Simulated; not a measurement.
The uranium ion U+, configuration [Rn] 5f3 7s2. Method: scalar-relativistic Kohn-Sham, exchange-only B88, spin-polarised, spherical densities, finite nucleus; open shells are filled with parallel spins first (spin-orbit coupling, left out, can overturn this in heavy ions); Fermi nuclear charge, rms radius 5.8571 fm; computed with a radial shooting solver on a logarithmic mesh with Libxc functionals.

Unscreened Slater integrals over Kohn-Sham orbitals (hartree). They are taken over the spin-up orbitals. Empty in this configuration: 6d.

integral      value
F0(7s,7s)   0.24305
F0(7s,5f)   0.30320
G3(7s,5f)  0.023439
F0(7s,6p)   0.29602
G1(7s,6p)  0.030157
F0(7s,6s)   0.30314
G0(7s,6s)  0.012787
F0(7s,6d)   0.26809
G2(7s,6d)   0.10309
F0(5f,5f)   0.63088
F2(5f,5f)   0.30812
F4(5f,5f)   0.19876
F6(5f,5f)   0.14498
F0(5f,6p)   0.54319
F2(5f,6p)   0.25256
G2(5f,6p)   0.18443
G4(5f,6p)   0.13327
F0(5f,6s)   0.61639
G3(5f,6s)   0.20714
F0(5f,6d)   0.38583
F2(5f,6d)   0.13394
F4(5f,6d)  0.073503
G1(5f,6d)  0.089992
G3(5f,6d)  0.064513
G5(5f,6d)  0.047808
F0(6p,6p)   0.49918
F2(6p,6p)   0.27286
F0(6p,6s)   0.54480
G1(6p,6s)   0.33980
F0(6p,6d)   0.37300
F2(6p,6d)   0.17068
G1(6p,6d)   0.17980
G3(6p,6d)   0.11259
F0(6s,6s)   0.61225
F0(6s,6d)   0.38785
G2(6s,6d)  0.085097
F0(6d,6d)   0.31433
F2(6d,6d)   0.16469
F4(6d,6d)   0.10890

Derived for the open shells (J is the average intra-shell exchange parameter used in DFT+U). 5f: F4/F2 = 0.645, F6/F2 = 0.471, J = (286 F2 + 195 F4 + 250 F6)/6435 = 0.02535 hartree.

Cost: the run behind this needed 0.29 s of wall time on one thread (processor not recorded).
